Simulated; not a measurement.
**Energy profile**

The step: CH₆AlN ([CH3][AlH][NH2]) + H₂O → CH₆AlNO ([CH3][Al]([NH2])[OH]) + H₂; bonds formed: H2–H5; dative contacts that become bonds: Al1–O6; bonds broken: Al1–H2, H5–O6 (atoms numbered as in the saddle structure below).

Al1  (-0.077, 0.028, -0.280)
H2  (1.205, 0.148, -1.511)
C3  (0.499, -1.001, 1.271)
N4  (-1.707, -0.150, -0.952)
H5  (1.148, 1.136, -1.045)
O6  (0.511, 1.814, -0.296)
H7  (1.577, -0.925, 1.441)
H8  (-0.002, -0.660, 2.183)
H9  (0.266, -2.065, 1.160)
H10  (-2.339, -0.892, -0.703)
H11  (-2.092, 0.389, -1.710)
H12  (1.011, 2.178, 0.441)
(Å)

Electronic energies by CCSD(T) at an estimated basis limit (MP2 extrapolated from triple and quadruple zeta, plus CCSD(T) − MP2 in triple zeta), on PBE0-D4/def2-TZVP structures; CH8AlNO, closed shell; no counterpoise correction. Program: an electronic-structure code. Basis: def2-TZVPP and def2-QZVPP. Cores are frozen in the correlated methods. Extrapolation: Hartree–Fock as exp(−7.88 √X), correlation as X^−2.97.

(1) Give the profile in eV, counted from the separated reactants. (To be estimated.)

No T1 diagnostic of these runs exceeds 0.012.

## Answers

(1) The calculation gives:
```json
{"point": "separated: CH6AlN (linked as [CH3][AlH][NH2]; Al1, H2, C3, N4, H7, H8, H9, H10, H11; singlet) + H2O (H5, O6, H12; singlet)", "eV": "0.000"}
{"point": "start structure", "eV": "-0.621"}
{"point": "saddle", "eV": "0.006"}
{"point": "end structure", "eV": "-1.244"}
{"point": "separated: CH6AlNO (linked as [CH3][Al]([NH2])[OH]; Al1, C3, N4, O6, H7, H8, H9, H10, H11, H12; singlet) + H2 (H2, H5; singlet)", "eV": "-1.209"}
```

The step is the kind of ligand exchange by which a precursor binds to a hydroxyl group, or is hydrolysed, in atomic layer deposition of oxides.

For scale, one of the runs: CCSD(T)/def2-TZVPP, 247 basis functions, launched by `dft run in.yaml --threads 4 --pin off --events-out ev --progress --plain --max-ram 9574MiB`. Time: 2.7 min of wall clock on 4 CPU threads of an Arm Neoverse N1; the host was shared. Peak host memory: 5.1 GiB.
